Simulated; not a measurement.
Consider the ligand exchange at a B–C bond: `BCBF` + H₂S → `FBS` + `BC`.

Computed with an electronic-structure code on PBE0-D4/def2-TZVP structures; ΔE is electronic, products minus reactants. CCSD(T)/CBS is the MP2 limit (def2-TZVPP, def2-QZVPP) plus CCSD(T) − MP2 in def2-TZVPP, frozen cores. This one scheme is used for every species. Functionals use def2-TZVPP. One conformer a species, not always the lowest.

| level | ΔE (kcal/mol) |
| --- | --- |
| r2SCAN0-D4 | -14.1 |
| BHLYP | -13.8 |

(1) What does CCSD(T)/CBS give? (Estimate.)

Largest T1 diagnostic among the species: 0.014.

## Answers

(1) Computed: -13.3 kcal/mol. The listed levels differ from it by -0.8, -0.5 kcal/mol.

Leaving LDA and LC-ωPBE aside and taking each functional with its dispersion term where it has one, the values, not all of them listed here, spread over 1.3 kcal/mol, from r2SCAN-D4 to ωB97M-V. LDA lies +0.9 kcal/mol from PBE without D4. At CCSD(T), def2-SVP lies −1.0 kcal/mol from the extrapolated value and def2-TZVPP −0.1 kcal/mol.

CCSD(T)/CBS has its own doubt, a few kJ/mol and more with outer-core shells, so smaller differences from it don't rank the levels.

Wall times of runs on species here (3 to 9 atoms): CCSD(T)/def2-SVP single point (4 runs), 0.15 to 2.5 s each; PBE0-D4/def2-TZVP vibrational analysis (4 runs), 2.9 to 83 s each. They ran on 2 threads of Arm Neoverse V2 (where recorded). Some hosts were shared, and the program was a development build.
